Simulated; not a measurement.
Molecular dynamics of H₄CO₂

Input:

```yaml
crystal:
  lattice:
    - [7.425938, 0.0, 0.0]
    - [0.0, 7.425938, 0.0]
    - [0.0, 0.0, 7.425938]
  atoms:
    - { symbol: O, position: [0.76210037, 0.54325021, 0.0806748] }
    - { symbol: H, position: [0.68525734, 0.523941, -0.01539601] }
    - { symbol: H, position: [0.8847479, 0.51095984, 0.03583471] }
    - { symbol: O, position: [0.12306389, 0.24628644, 0.98279798] }
    - { symbol: H, position: [0.17157188, 0.33506378, 1.05628266] }
    - { symbol: H, position: [0.14906898, 0.28523752, 0.85344724] }
    - { symbol: O, position: [0.50522343, 0.61091856, 0.39413562] }
    - { symbol: H, position: [0.60697559, 0.60269277, 0.31361519] }
    - { symbol: H, position: [0.39991031, 0.56591963, 0.32999698] }
    - { symbol: O, position: [0.62958832, 0.48483781, 0.7356575] }
    - { symbol: H, position: [0.60320966, 0.35724641, 0.70102555] }
    - { symbol: H, position: [0.57240754, 0.54852602, 0.62887997] }
    - { symbol: O, position: [0.123284, 0.31707088, 0.63143969] }
    - { symbol: H, position: [0.11529142, 0.43127358, 0.57768974] }
    - { symbol: H, position: [0.23232824, 0.26417469, 0.58502713] }
    - { symbol: O, position: [1.09900064, 0.67500729, 0.4844328] }
    - { symbol: C, position: [0.96068642, 0.73271765, 0.55633176] }
    - { symbol: H, position: [0.88535055, 0.62595963, 0.65292465] }
    - { symbol: H, position: [0.93587694, 0.88440754, 0.57190048] }
    - { symbol: O, position: [0.23838816, 0.62499992, 1.12017087] }
    - { symbol: C, position: [0.20613307, 0.74229911, 1.00393156] }
    - { symbol: H, position: [0.21882245, 0.88317749, 1.01458055] }
    - { symbol: H, position: [0.12935045, 0.69041073, 0.88298427] }
    - { symbol: O, position: [0.77754465, 0.11284488, 0.33116193] }
    - { symbol: C, position: [0.92566252, 0.18611964, 0.31683099] }
    - { symbol: H, position: [1.03825152, 0.09713835, 0.30789737] }
    - { symbol: H, position: [0.95175441, 0.32770193, 0.3032215] }
    - { symbol: O, position: [0.47272742, 0.89108738, 0.84742716] }
    - { symbol: C, position: [0.50351047, 0.9232018, 0.68845592] }
    - { symbol: H, position: [0.59264214, 1.03285464, 0.67821383] }
    - { symbol: H, position: [0.46295429, 0.85690103, 0.56342761] }
    - { symbol: O, position: [0.35447077, 0.1383111, 0.38308012] }
    - { symbol: C, position: [0.44403185, 0.15075156, 0.24632803] }
    - { symbol: H, position: [0.4527353, 0.26659722, 0.16201797] }
    - { symbol: H, position: [0.52094297, 0.03521492, 0.22768252] }
basis:
  ecutwfc: 500.0
kpoints:
  mp_grid: { grid: [1, 1, 1] }
hamiltonian:
  xc: r2scan
  dispersion: d3bj
scf:
  occupations: { method: fermi_dirac, width: 0.02 }
  lower_state_search: "off"
  max_iter: 76
md:
  timestep: 3.0
  n_steps: 20
  ensemble: nve
  temperature: 1500.0
  initial_velocities: maxwell_boltzmann
  seed: 355439
```

Command:

```bash
$ dft run input.yaml --threads 1 --pin off --max-ram 3072MiB --backend cpu --events-out ev --progress --plain --runs-dir out
```

It goes on from the last frame of an earlier run, with new velocities.

Output, in part (warnings, step lines):

```
md step     0: t =     0.00 fs  T =  1500.0 K  F+E_penalty+E_count = -7257.24037379 eV  E_kin = 6.592260 eV  conserved = -7250.64811384 eV  (11 SCF iters)
[... lines left out ...]
Error: SIGTERM received: cancelled by the caller after 11 completed SCF iterations
```

The steps, from the saved trajectory:

```csv
time (fs),T (K),potential energy less start (eV),conserved less start (meV/atom)
0.0,1500,0.000,0.00
3.0,1582,5.075,155.26
6.0,3221,9.038,474.28
9.0,20966,25.448,3171.35
12.0,90539,20.473,11765.27
15.0,196746,56.949,26143.50
18.0,535342,46.546,68362.73
21.0,589856,44.939,75162.00
24.0,600178,48.187,76550.87
27.0,603744,70.370,77632.52
30.0,632123,61.315,80937.22
33.0,925898,109.940,119214.93
36.0,1728525,67.354,218781.54
```

The run was cut off at its time limit. The conserved energy changed by up to 220000 meV per atom, so the integration failed: the time step of 3 fs is too long for the fastest motions that this run met, and the later frames carry no physical meaning.

Mean squared displacements from the first frame to the last, about the centre of mass: O 5.91 Å², H 1183.53 Å², C 0.25 Å².

Last frame:

```xyz
35
Lattice="7.4259 0.0000 0.0000 0.0000 7.4259 0.0000 0.0000 0.0000 7.4259" Properties=species:S:1:pos:R:3
O 7.094 4.093 1.872
H -16.802 119.616 1.327
H 6.141 4.537 2.202
O 0.707 0.915 6.952
H -20.786 35.182 26.868
H -0.090 2.319 3.221
O 3.675 4.138 -0.645
H 5.643 2.219 -2.740
H -12.117 6.048 7.755
O 5.645 -1.989 5.795
H -26.323 6.252 -5.241
H 46.258 11.634 60.123
O 0.595 2.557 4.911
H 0.520 3.043 3.989
H 1.883 -4.124 -1.937
O 8.061 5.696 3.491
C 7.215 5.008 4.407
H 20.788 -22.469 -12.803
H 0.014 12.954 8.274
O 0.858 2.098 7.427
C 2.138 5.723 7.350
H -1.279 9.398 7.655
H 0.462 6.864 10.087
O 5.934 1.002 2.462
C 6.820 1.892 2.235
H 8.722 1.058 1.073
H 6.439 3.603 2.756
O 3.991 6.545 6.308
C 3.612 6.889 5.216
H 10.069 1.917 -3.175
H 3.762 6.580 3.916
O 2.898 0.991 3.082
C 3.557 0.888 2.223
H 4.921 2.397 1.247
H 4.531 -0.888 1.292
```

The run took 27 min on 1 thread of Arm Neoverse V1, with other jobs on the host, peak memory 1.3 GiB.
